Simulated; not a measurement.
Reactions of F₃H₃SSi₂, SMILES `F[SiH2]S[SiH](F)F`.

Program: an electronic-structure code. Geometries: PBE0-D4/def2-TZVP. ΔE: electronic, gas phase. CCSD(T)/CBS adds triple-zeta CCSD(T) − MP2 to the extrapolated MP2 energy (def2 sets, frozen cores). This one scheme is used for every species. DFT in def2-TZVPP. B3LYP here is the variant with VWN-RPA as its local correlation; programs differ in this. For Ge outer-core shells are correlated without core-valence functions, which leaves a few kJ/mol of doubt a bond. Scalar relativity is left out up to krypton. Each species was taken in one conformer, which may not be the lowest.

| reaction | MP2/CBS(def2) (kJ/mol) | HF/CBS(def2) (kJ/mol) | B3LYP-D4 (kJ/mol) | r2SCAN-D4 (kJ/mol) |
| --- | --- | --- | --- | --- |
| `F[SiH2]S[SiH](F)F` + PH₃ → `F[SiH2]P` + `F[SiH](F)S` | 56 | 53 | 52 | 52 |
| `F[SiH2]S[SiH](F)F` + `C[SiH3]` → `C[SiH2][SiH2]F` + `F[SiH](F)S` | 90 | 83 | 77 | 79 |
| `F[SiH2]S[SiH](F)F` + `C=C(O)S` → `O[SiH](F)F` + `C=C(S)S[SiH2]F` | -85 | -73 | -70 | -62 |
| `F[SiH2]S[SiH](F)F` + `C[NH][GeH3]` → `C[N]([GeH3])[SiH2]F` + `F[SiH](F)S` | -15 | -18 | -15 | -9 |
| `F[SiH2]S[SiH](F)F` + `O[SiH2]S[SiH3]` → `F[SiH](F)S[SiH3]` + `O[SiH2]S[SiH2]F` | -1 | -2 | -1 | -1 |
| `F[SiH2]S[SiH](F)F` + `CO[SiH2][SiH3]` → `F[SiH](F)[SiH3]` + `CO[SiH2]S[SiH2]F` | 3 | 6 | 1 | 5 |
| `F[SiH2]S[SiH](F)F` + `COCF` → `CO[SiH2]S[SiH](F)F` + `FCF` | 58 | 56 | 52 | 56 |
| `F[SiH2]S[SiH](F)F` + CH₃NH₂ → `CN[SiH2]F` + `F[SiH](F)S` | -3 | -15 | -7 | -2 |

(1) Give the CCSD(T)/CBS values in the same order. (Best estimate.)

Largest T1 diagnostic: 0.013, for PH₃.

## Answers

(1) The calculation gave: 52, 80, -77, -16, -2, 3, 57, -6 kJ/mol.

Wall times of runs on species here (4 to 13 atoms): PBE0-D4/def2-TZVPP single point (22 runs), 0.45 to 11 s each on 2 to 4 threads, plus one NVIDIA H100 GPU for 3 of the runs; PBE0-D4/def2-TZVP vibrational analysis (17 runs), 7 s to 3.2 min each on 2 to 4 threads, plus one NVIDIA H100 GPU for one of the runs. They ran on various AMD EPYC and Arm Neoverse processors (where recorded). Some hosts and some GPUs were shared with other jobs. The program was a development build.
